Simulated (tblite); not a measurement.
Parent: `[CH3:1][C@@H:2]([F:3])[SiH2:4][CH:5]=[O:6]` with C1–C2–Si4–C5 63°, C2–Si4–C5–O6 -6°, C3H7FOSi.

Structures optimised with GFN2-xTB, isolated species. One conformer each, not checked by frequencies here.

| coordinate of the parent | value |
| --- | --- |
| C1–C2 | 1.521 Å |
| C2–F3 | 1.397 Å |
| C2–Si4 | 1.921 Å |
| Si4–C5 | 1.925 Å |
| C5=O6 | 1.204 Å |
| C1–C2–F3 | 108.9° |
| C1–C2–Si4 | 114.2° |
| F3–C2–Si4 | 107.9° |
| C2–Si4–C5 | 106.9° |
| Si4–C5–O6 | 124.2° |

Question: How does the shared frame change in `[CH3:1][C@@H:2]([F:3])[Si@@H:4]([CH:5]=[O:6])[CH2:7][F:8]` with C1–C2–Si4–C5 -61°, C2–Si4–C5–O6 113°, C2–Si4–C7–F8 51°, C4H8F2OSi? Atoms pair as C1 = C1, C2 = C2, F3 = F3, Si4 = Si4, C5 = C5, O6 = O6 (parent first).

Answer: 
```
   parent   relative  value in the relative  change
    C1–C2      C1–C2                1.522 Å  +0.001
    C2–F3      C2–F3                1.395 Å  -0.002
   C2–Si4     C2–Si4                1.931 Å  +0.010
   Si4–C5     Si4–C5                1.927 Å  +0.002
    C5=O6      C5=O6                1.205 Å  +0.001
 C1–C2–F3   C1–C2–F3                 108.9°     0.0
C1–C2–Si4  C1–C2–Si4                 114.7°    +0.5
F3–C2–Si4  F3–C2–Si4                 106.8°    -1.1
C2–Si4–C5  C2–Si4–C5                 107.1°    +0.2
Si4–C5–O6  Si4–C5–O6                 123.1°    -1.1
```

Of the parent's bonds, C2–Si4 changes most (+0.010 Å). Bonds of the relative outside the shared frame: Si4–C7 1.917, C7–F8 1.382 Å. Point group C1 → C1.

Question: How does the shared frame change in `[CH3:1][C:2](=[O:3])[Si@@H:4]([CH:5]=[O:6])[C@@H:7]([CH3:8])[F:9]` with C1–C2–Si4–C5 -172°, C2–Si4–C5–O6 125°, C2–Si4–C7–C8 -62°, C5H9FO2Si? Atoms pair as C1 = C8, C2 = C7, F3 = F9, Si4 = Si4, C5 = C5, O6 = O6 (parent first).

Answer: 
```json
{"parent": "C1–C2", "relative": "C8–C7", "value in the relative": "1.521 Å", "change": "0.000"}
{"parent": "C2–F3", "relative": "C7–F9", "value in the relative": "1.398 Å", "change": "+0.001"}
{"parent": "C2–Si4", "relative": "C7–Si4", "value in the relative": "1.929 Å", "change": "+0.008"}
{"parent": "Si4–C5", "relative": "Si4–C5", "value in the relative": "1.922 Å", "change": "-0.003"}
{"parent": "C5=O6", "relative": "C5=O6", "value in the relative": "1.205 Å", "change": "+0.001"}
{"parent": "C1–C2–F3", "relative": "C8–C7–F9", "value in the relative": "109.0°", "change": "+0.1"}
{"parent": "C1–C2–Si4", "relative": "C8–C7–Si4", "value in the relative": "114.2°", "change": "0.0"}
{"parent": "F3–C2–Si4", "relative": "F9–C7–Si4", "value in the relative": "107.9°", "change": "0.0"}
{"parent": "C2–Si4–C5", "relative": "C7–Si4–C5", "value in the relative": "108.2°", "change": "+1.3"}
{"parent": "Si4–C5–O6", "relative": "Si4–C5–O6", "value in the relative": "123.4°", "change": "-0.8"}
```

Of the parent's bonds, C2–Si4 changes most (+0.008 Å). Bonds of the relative outside the shared frame: C1–C2 1.500, C2=O3 1.209, C2–Si4 1.942 Å. Point group C1 → C1.

Question: How does the shared frame change in `[CH3:1][CH2:2][Si@@H:3]([CH:4]=[O:5])[C@H:6]([CH3:7])[F:8]` with C1–C2–Si3–C4 62°, C2–Si3–C4–O5 -7°, C2–Si3–C6–C7 -57°, C5H11FOSi? Atoms pair as C1 = C7, C2 = C6, F3 = F8, Si4 = Si3, C5 = C4, O6 = O5 (parent first).

Answer: 
```
   parent   relative  value in the relative  change
    C1–C2      C7–C6                1.520 Å  -0.001
    C2–F3      C6–F8                1.396 Å  -0.001
   C2–Si4     C6–Si3                1.931 Å  +0.010
   Si4–C5     Si3–C4                1.929 Å  +0.004
    C5=O6      C4=O5                1.205 Å  +0.001
 C1–C2–F3   C7–C6–F8                 108.6°    -0.3
C1–C2–Si4  C7–C6–Si3                 115.0°    +0.8
F3–C2–Si4  F8–C6–Si3                 106.2°    -1.7
C2–Si4–C5  C6–Si3–C4                 104.3°    -2.6
Si4–C5–O6  Si3–C4–O5                 124.3°    +0.1
```

Of the parent's bonds, C2–Si4 changes most (+0.010 Å). Bonds of the relative outside the shared frame: C1–C2 1.528, C2–Si3 1.900 Å. Point group C1 → C1.

The numbers are calculated, not measured.

Timing: 4 timed runs behind this (GFN2-xTB geometry optimisation; inputs of 13 to 19 atoms) took 0.35 to 2.5 s of wall time each, on one thread of Arm Neoverse N1 or Arm Neoverse V1. The hosts were shared with other jobs, which can slow a run.
